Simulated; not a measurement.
All-electron atom: Hs I in [Rn] 5f14 6d6 7s2.

Method: Dirac Kohn-Sham, LDA (Slater exchange, Perdew-Wang correlation), spin-unpolarised, spherical densities, point nucleus; open shells fill j = l - 1/2 first; computed with a radial shooting solver on a logarithmic mesh with Libxc functionals.

Energy parts (eV):
part                       energy
total                 -1168564.89
kinetic                1631347.67
electron-nucleus      -3204315.53
Hartree                 421642.09
exchange-correlation    -17239.11

Orbitals (lengths in bohr, moments of r in powers of bohr; r(max) is where P^2 peaks):
orbital  occ.  eigenvalue (eV)    r(max)
1s1/2       2        -174368.8  0.005749
2s1/2       2        -34806.76   0.03697
2p1/2       2        -33688.31   0.02478
2p3/2       4        -24830.97   0.03613
3s1/2       2        -9216.838    0.1060
3p1/2       2        -8718.238   0.09705
3p3/2       4        -6593.614    0.1192
3d3/2       4        -5874.727   0.09031
3d5/2       6        -5496.732   0.09581
4s1/2       2        -2569.700    0.2349
4p1/2       2        -2337.221    0.2298
4p3/2       4        -1740.730    0.2708
4d3/2       4        -1395.442    0.2568
4d5/2       6        -1295.933    0.2675
4f5/2       6        -841.3009    0.2198
4f7/2       8        -812.4833    0.2243
5s1/2       2        -636.8891    0.4705
5p1/2       2        -536.9590    0.4772
5p3/2       4        -370.7040    0.5558
5d3/2       4        -230.0684    0.5785
5d5/2       6        -206.2219    0.6015
6s1/2       2        -104.3292    0.9529
6p1/2       2         -71.1097     1.012
5f5/2       6         -44.0958    0.6650
6p3/2       4         -40.4592     1.218
5f7/2       8         -39.6030    0.6788
7s1/2       2          -7.8294     2.354
6d3/2       4          -6.2279     1.547
6d5/2       2          -4.3401     1.656

The highest occupied level is 6d5/2 at -4.340 eV. The density falls to 0.001 e/bohr^3 at r = 4.62 bohr. Summed over all electrons, <r^2> = 82.87 bohr^2, which gives a Langevin (diamagnetic) susceptibility term of -65.6 x 10^-6 cm^3/mol. For comparison, the ionisation energy in NIST's Atomic Spectra Database is 7.6 eV (semi-empirical). In exact Kohn-Sham theory the highest level is minus the ionisation energy, but local and semilocal functionals leave it too shallow, through self-interaction and a potential that decays too fast; potentials with the right tail come closer.

Beside tabulated values, note that spin-unpolarised runs miss the spin-polarisation part of the exchange energy of open shells.

The run behind this took 0.26 s on one thread (processor not recorded).
